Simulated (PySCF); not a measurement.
**SMILES Clc1cccnc1, C₅H₄ClN**

Geometry:
```json
{"atom": "Cl1", "x (Å)": "2.881", "y (Å)": "0.929", "z (Å)": "-0.106"}
{"atom": "C2", "x (Å)": "1.270", "y (Å)": "0.309", "z (Å)": "-0.051"}
{"atom": "C3", "x (Å)": "0.179", "y (Å)": "1.174", "z (Å)": "-0.023"}
{"atom": "C4", "x (Å)": "-1.093", "y (Å)": "0.612", "z (Å)": "0.021"}
{"atom": "C5", "x (Å)": "-1.211", "y (Å)": "-0.778", "z (Å)": "0.035"}
{"atom": "N6", "x (Å)": "-0.165", "y (Å)": "-1.598", "z (Å)": "0.009"}
{"atom": "C7", "x (Å)": "1.052", "y (Å)": "-1.071", "z (Å)": "-0.033"}
{"atom": "H8", "x (Å)": "0.332", "y (Å)": "2.255", "z (Å)": "-0.036"}
{"atom": "H9", "x (Å)": "-1.982", "y (Å)": "1.246", "z (Å)": "0.044"}
{"atom": "H10", "x (Å)": "-2.201", "y (Å)": "-1.247", "z (Å)": "0.069"}
{"atom": "H11", "x (Å)": "1.907", "y (Å)": "-1.756", "z (Å)": "-0.055"}
```

Method: quadratic response CAM-B3LYP/def2-TZVPD first hyperpolarisability, Taylor convention, gas phase in PySCF 2.14.0. Geometry: PBE0-D3(BJ)/def2-SVP.

(1) Give the tensor of the second harmonic β(−2ω;ω,ω) at 1064 nm in the axes of these coordinates.

## Answers

(1) In au, Taylor convention; rows are the first index (the induced dipole):
|  | xx | yy | zz | xy | xz | yz |
| --- | --- | --- | --- | --- | --- | --- |
| x | +122.5 | +6.3 | +6.6 | +12.4 | -3.5 | -0.9 |
| y | +14.2 | +5.7 | -16.5 | +9.2 | -1.0 | -0.6 |
| z | -3.5 | -0.5 | -0.2 | -0.9 | +6.9 | -17.2 |

Norm of βᵢ = ⅓ Σⱼ (βᵢⱼⱼ + βⱼᵢⱼ + βⱼⱼᵢ): 137.6 au, hyper-Rayleigh value 55.0 au.

Timing: the PySCF run behind this (11 atoms in its input) took 76 s (wall time) on one thread of Intel Xeon Platinum 8259CL, with a peak memory of 1.2 GiB. The host was shared with other jobs, which can slow a run.
